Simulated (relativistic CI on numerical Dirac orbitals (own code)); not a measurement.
Sensitivity of the levels of Cn XIV to α and to the nuclear radius

Calculated at this level of theory: Dirac-Coulomb-Breit CI, separate exchange-only KLI orbitals for each configuration, derivatives by finite differences, unscaled Slater integrals, QED left out (own radial code, finite nucleus).

CI space (outside the closed core [Xe] 4f14 5d10): 5f13 6s2 6p6, 5f14 6s2 6p5, 5f13 6s2 6p5 6d, 5f14 6s 6p6, 5f14 6s2 6p4 6d, 5f13 6s2 6p5 6f, 5f14 6s2 6p4 7s, 5f13 6s 6p6 6d. Levels of other configurations are missing.

With x = (α/α₀)² − 1 an excitation energy changes as ω = ω₀ + qx; K = 2q/ω₀ is the relative enhancement. Terms are leading LS components, so labels can repeat. The field-shift factor is F = δν/δ⟨r²⟩ for the transition from the lowest level.

Lowest level 5f14 6s2 6p5 2P°_3/2.

```csv
Level,ω₀ (cm⁻¹),q (cm⁻¹),K,F (GHz/fm²)
5f13 6s2 6p6 2F°_7/2,259605,-244200,-1.88,221
5f13 6s2 6p6 2F°_5/2,310436,-202000,-1.3,254
5f14 6s2 6p4 6d 4D_3/2,415757,21500,0.103,164
5f14 6s2 6p4 6d 4D_5/2,422386,25570,0.121,165
5f14 6s2 6p4 6d 4P_1/2,424557,26430,0.125,139
5f14 6s2 6p5 2P°_1/2,426126,810700,3.8,-1640
5f14 6s2 6p4 6d 4F_7/2,431052,22640,0.105,165
5f14 6s2 6p4 6d 2D_3/2,458031,24950,0.109,177
5f14 6s2 6p4 6d 2F_7/2,465785,61370,0.263,211
5f14 6s2 6p4 6d 4F_9/2,468301,60780,0.26,216
5f14 6s2 6p4 6d 2P_1/2,481117,77140,0.321,52.9
5f14 6s2 6p4 6d 2D_5/2,509722,60470,0.237,233
5f14 6s2 6p4 6d 2P_3/2,522415,47810,0.183,310
```

At this charge transitions that keep the count of f electrons are usually good to a few per cent. Levels and lines within the n = 5 or 6 shells can be off by up to 10 % or somewhat more, and those that change n by about 2 %, since core polarisation is missing. Levels that differ in their count of f electrons can be misplaced by several ten thousand cm⁻¹, since the correlation energy of f electrons is missing or only estimated; rates across such gaps can be off by orders of magnitude.
